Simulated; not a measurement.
Task: The astatine ion At2+, [Hg] 6p3. Method: non-relativistic Kohn-Sham, exchange-only PBE, spin-polarised, spherical densities, point nucleus; computed with a radial shooting solver on a logarithmic mesh with Libxc functionals. Every spin shell is full or empty, so the densities are truly spherical. Functionals are evaluated on that one density, not self-consistently. Rank these exchange functionals by their error against the exact value of the orbitals, and give that value: LDA, revPBE, RPBE, PW91, PW86, OPTX, AM05, SOGGA, G96, TPSS, r2SCAN, MS2, TASK.

Result: Exact: -379.722 hartree. From best to worst, with 100 (|E| - |E exact|)/|E exact| (equal figures are ties): PW91 +0.01, r2SCAN -0.21, RPBE -0.26, revPBE -0.29, G96 +0.44, PW86 -0.44, TPSS -0.47, MS2 -0.70, TASK -1.79, SOGGA -1.79, OPTX +1.93, AM05 -3.55, LDA -3.73.

Time and hardware: the run behind this needed 0.38 s of wall time on one thread (processor not recorded).
